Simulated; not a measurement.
The numbers below are computed, except where a source is named.
C+, configuration [He] 2s2 3s1 (not the ground configuration). Level of theory: Dirac Kohn-Sham, PBEsol, spin-unpolarised, spherical densities, finite nucleus; Fermi nuclear charge, rms radius 2.4702 fm (a radial shooting solver on a logarithmic mesh with Libxc functionals).

Normalised radial functions P(r) = r R(r) (large component), r in bohr:

r	1s1/2	2s1/2
0.0119	0.3065	0.0794
0.015	0.3794	0.0982
0.01892	0.4672	0.1209
0.02405	0.5758	0.1489
0.03033	0.6993	0.1806
0.03825	0.8409	0.2167
0.04863	1.0048	0.2581
0.06133	1.1749	0.3001
0.07734	1.3476	0.3411
0.09754	1.5090	0.3761
0.124	1.6436	0.3982
0.1564	1.7186	0.3961
0.1972	1.7153	0.3596
0.2487	1.6162	0.2772
0.3162	1.4091	0.1351
0.3987	1.1270	-0.0573
0.5028	0.8067	-0.2905
0.6341	0.5033	-0.5351
0.8061	0.2591	-0.7544
1.017	0.1100	-0.8782
1.282	0.0358	-0.8732
1.63	0.0079	-0.7302
2.055	0.0012	-0.5103
2.592	0.0001	-0.2905
3.269	0.0000	-0.1320
4.156	0.0000	-0.0434
5.241	0.0000	-0.0102
6.609	0.0000	-0.0015
8.335	0.0000	-0.0001
10.6	0.0000	0.0000
13.36	0.0000	0.0000

1s1/2: eigenvalue -299.12 eV, 0 radial nodes, <r> = 0.271 bohr, 90 % of the charge inside 0.486 bohr. 2s1/2: eigenvalue -32.902 eV, 1 radial node at r = 0.374 bohr, <r> = 1.38 bohr, 90 % of the charge inside 2.14 bohr.

Time and hardware: the run behind this took 0.04 s on one thread (processor not recorded).
